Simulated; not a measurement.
Isolated molecules relaxed with PBE0-D4/def2-TZVP; ΔE leaves out vibrations. CBS: MP2 limit from def2 TZ/QZ plus the TZ coupled-cluster correction, frozen cores. This one scheme is used for every species. DFT in def2-TZVPP. For Br outer-core shells are correlated without core-valence functions, which leaves a few kJ/mol of doubt a bond. Scalar relativity is left out up to krypton. One conformer a species, not always the lowest.

Reaction (ligand exchange at a B–C bond): `CC#CB(S)Cl` + HBr → `SB(Cl)Br` + `C#CC`

`CC#CB(S)Cl`:

```xyz
10

C     1.543   -0.397    1.718
C     0.563   -0.102    0.698
C    -0.261    0.147   -0.151
B    -1.279    0.449   -1.214
S    -1.202   -0.463   -2.753
Cl   -2.512    1.675   -0.938
H     1.857    0.515    2.231
H     1.118   -1.073    2.466
H     2.426   -0.877    1.291
H    -2.253    0.126   -3.347
```

HBr:

Z-matrix (Å, degrees):
```
Br
H 1 1.420
```

`SB(Cl)Br`:

Cartesian coordinates in Å:
```
S -0.151 1.220 -0.742
B 0.368 -0.191 0.219
Cl 2.029 -0.245 0.746
Br -0.817 -1.619 0.680
H -1.428 0.835 -0.903
```

`C#CC`:

Cartesian coordinates in Å:
```
C 0.484 -0.713 -1.465
C 0.142 -0.210 -0.431
C -0.270 0.398 0.818
H 0.787 -1.160 -2.383
H -0.941 1.241 0.638
H -0.796 -0.324 1.448
H 0.594 0.767 1.376
```

(1) Is it downhill or uphill in electronic energy at CCSD(T)/CBS, and by how much? (Estimate.)

(2) What do these levels give: r2SCAN-D4, ωB97M-V, PBE0, MP2/def2-QZVPP, SCS-MP2/def2-QZVPP, CCSD/CBS(def2)? (Best estimate.)

Largest T1 diagnostic among the species: 0.013.

Answers

(1) Computed: Downhill: ΔE = -17.9 kJ/mol.

(2) Computed: r2SCAN-D4 -9.0, ωB97M-V -15.3, PBE0 -11.3, MP2/def2-QZVPP -18.6, SCS-MP2/def2-QZVPP -16.9, CCSD/CBS(def2) -18.2 kJ/mol.

Wall-clock times of runs on species here (2 to 10 atoms): PBE0-D4/def2-TZVPP single point (4 runs), 0.5 to 4.3 s each on 2 to 4 threads; CCSD(T)/def2-QZVPP single point, 6.5 s on 2 threads; PBE0-D4/def2-TZVP relaxation (4 runs), 2.5 to 46 s each on 2 to 4 threads; CCSD(T)/def2-TZVPP single point (4 runs), 0.89 s to 3 min each on 2 to 4 threads. They ran on AMD EPYC 7R13 or Arm Neoverse V1 (where recorded). Some hosts were shared, and the program was a development build.
